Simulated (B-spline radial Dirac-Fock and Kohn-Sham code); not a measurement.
Scattering functions of Al⁺

System: Al⁺, [Ne] 3s2.

Level of theory: relativistic Hartree-Fock (Dirac-Fock) wave functions, averaged over the configuration; a radial atomic solver. f₀ is the Fourier transform of the spherical electron density, S the Waller-Hartree incoherent function, and s = sin θ/λ. The electron scattering factor follows from the Mott-Bethe formula f_e = 0.023934 Å⁻¹·(Z − f₀)/s².

```
s (Å⁻¹)      f₀       S  f_e (Å)
      0  12.000   0.000        –
   0.09  11.116   1.357    5.567
   0.11  10.766   1.772    4.418
   0.13  10.404   2.143    3.676
   0.15  10.045   2.463    3.144
   0.18   9.532   2.867    2.562
   0.21   9.064   3.221    2.136
   0.25   8.508   3.674    1.720
    0.3   7.891   4.257    1.359
   0.35   7.316   4.853    1.111
   0.42   6.540   5.665    0.877
    0.5   5.685   6.521    0.700
   0.59   4.799   7.367    0.564
    0.7   3.880   8.218    0.445
   0.83   3.051   8.978    0.346
   0.98   2.396   9.585    0.264
   1.16   1.915  10.059    0.197
   1.38   1.591  10.434    0.143
   1.64   1.382  10.747    0.103
   1.94   1.224  11.029    0.075
    2.3   1.064  11.299    0.054
   2.73   0.887  11.538    0.039
   3.23   0.702  11.723    0.028
```

f₀ starts at the number of electrons, 12, and has fallen to half at s ≈ 0.47 Å⁻¹. The sum of ⟨r²⟩ over the electrons is 17.22 bohr². For an ion f_e diverges as s goes to zero, because of the net charge.

Values without a named source are computed, but for edge energies of neutral atoms, which are taken from tables.
